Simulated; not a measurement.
The gradient vanishes at this geometry of [Nb(O)Cl3]+ (point group Cs).

```xyz
5

Nb     0.3596     0.0100     0.1265
O      1.7893    -0.7663    -0.7885
Cl     0.6717     1.0584     2.0462
Cl    -1.2152     0.9647    -1.3334
Cl    -1.6054    -1.2667    -0.0508
```
Charge +1, spin multiplicity 4.

Q: Is this stationary point a minimum or a saddle point for PBE0/def2-TZVP with def2 ECPs, unrestricted? Give the evidence from the Hessian.

A: Minimum. Harmonic wavenumbers (cm⁻¹): 77, 90, 92, 145, 219, 328 (the lowest ones). At this level the state lies 282.6 kJ/mol above the end found at multiplicity 2. At this point <S²> = 3.76. Spin–orbit coupling is left out, which matters for heavy atoms.
